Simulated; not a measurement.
Initial-state core-level shifts of the radon ion Rn+ when its valence configuration changes from [Hg] 6p5. All-electron calculation, scalar-relativistic Kohn-Sham, SCAN, spin-polarised, spherical densities, finite nucleus; open shells are filled with parallel spins first (spin-orbit coupling, left out, can overturn this in heavy ions); meta-GGA in the generalised Kohn-Sham scheme; Fermi nuclear charge, rms radius 5.6915 fm. Program: a radial shooting solver on a logarithmic mesh with Libxc functionals. Shifts are changes of the shell-averaged eigenvalues in eV (positive: less bound); the change of the density at the nucleus, which sets a Mossbauer isomer shift, is in e/bohr^3, on a base of 4.092e+06.

| valence | 1s | 4s | 4p | 5p | density at nucleus |
|---|---|---|---|---|---|
| [Xe] 4f13 5d10 6s2 6p6 | -24.210 | -24.046 | -23.078 | -9.889 | +443.2 |
| [Xe] 4f14 5d9 6s2 6p6 | -7.309 | -7.171 | -7.145 | -5.680 | +141.4 |
| [Xe] 4f13.5 5d10 6s2 6p5.5 | -12.020 | -11.971 | -11.491 | -4.938 | +218.5 |
| [Xe] 4f14 5d9.5 6s2 6p5.5 | -3.651 | -3.586 | -3.573 | -2.858 | +68.8 |
| [Xe] 4f14 5d10 6s1 6p6 | -1.795 | -1.795 | -1.792 | -1.787 | -551.4 |

Cost: 6 timed runs behind this took 0.41 to 0.54 s of wall time each (median 0.46 s), on one thread (processor not recorded).
